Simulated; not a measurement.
Effect of the nuclear size on neutral livermorium, [Rn] 5f14 6d10 7s2 7p4. Method: Dirac Kohn-Sham, exchange-only LDA, spin-unpolarised, spherical densities, finite nucleus; open shells fill j = l - 1/2 first; Fermi nuclear charge, rms radius 6.12 fm; computed with a radial shooting solver on a logarithmic mesh with Libxc functionals. The rms radius is varied about that value; shifts are against it.

rms radius (fm)  total energy shift (eV)  density at nucleus (e/bohr^3)  1s1/2 shift (meV)  2s1/2 shift (meV)  6s1/2 shift (meV)  6p1/2 shift (meV)  7s1/2 shift (meV)  7p1/2 shift (meV)  7p3/2 shift (meV)
5.345                               -976                      5.775e+07            -339000             -76100               -421              -70.7              -62.2              -5.02               2.85
5.7797                              -430                      5.332e+07            -149000             -33500               -185              -31.2              -27.4              -2.22               1.26
6.1226                                 0                      5.027e+07              0.000              0.000              0.000              0.000              0.000              0.000              0.000
6.4838                               453                      4.741e+07             157000              35200                195               33.0               28.8               2.35              -1.33
7.3839                              1580                       4.15e+07             549000             123000                677                116              100.0               8.22              -4.65

Slopes of the eigenvalues against <r^2> in GHz/fm^2, as finite differences over the two radii next to the reference (eigenvalue slopes, not the field-shift constants of lines): 1s1/2 8590000, 2s1/2 1920000, 6s1/2 10600, 6p1/2 1800, 7s1/2 1570, 7p1/2 128, 7p3/2 -72.4.

Run times: 5 timed runs behind this took 0.25 s of wall time each, on one thread (processor not recorded).
